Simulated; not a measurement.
Results at the PBE0-D4/def2-TZVP geometry: LUMO energy (ωB97M-V/def2-TZVPP) 1.28 eV; LUMO energy (PBE/def2-TZVPP) -1.70 eV; size of the dipole moment (PBE/def2-TZVPP) 2.43 D.

(1) Which molecule gave them?
A. `Cc1cccnc1`
B. `Cc1ccccn1`
C. `N#CC1=CCCC1`
D. `C1=[CH][GeH2][CH]=C1`

## Answers

(1) A. The others give `Cc1ccccn1`: 1.33, -1.67, 1.76; `N#CC1=CCCC1`: 0.95, -2.13, 4.68; `C1=[CH][GeH2][CH]=C1`: 0.67, -2.31, 0.41.

Wall times of runs on species here: PBE0-D4/def2-TZVP vibrational analysis (4 runs), 1.9 to 3.5 min each. They ran on 2 to 4 threads of AMD EPYC 7R13 (where recorded), plus one NVIDIA H100 GPU for 3 of the runs. Some shared hosts and GPUs; development build.
